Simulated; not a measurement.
InCl2(CN) (InCNCl₂). Charge 0, multiplicity 1. Geometry relaxed at PBE0-D4/def2-SVP.

```tsv
atom	x (Å)	y (Å)	z (Å)
In1	-0.5892	-0.0985	0.0275
Cl2	-2.0712	1.6610	0.2908
Cl3	-1.4442	-2.2455	-0.1149
C4	1.4806	0.2457	-0.0764
N5	2.6240	0.4373	-0.1270
```

In the def2 sets In takes a core potential; there is no spin–orbit coupling.

Task: Estimate the harmonic wavenumbers at RKS PBE0-D4/def2-SVP (unscaled). Is this a minimum?

Result: 73, 89, 96, 247, 274, 362, 406, 432, 2339 cm⁻¹. Yes, no mode is imaginary beyond noise. Zero-point energy 25.8 kJ/mol. Run time 28 s (4 threads of Arm Neoverse V2 on a shared host).
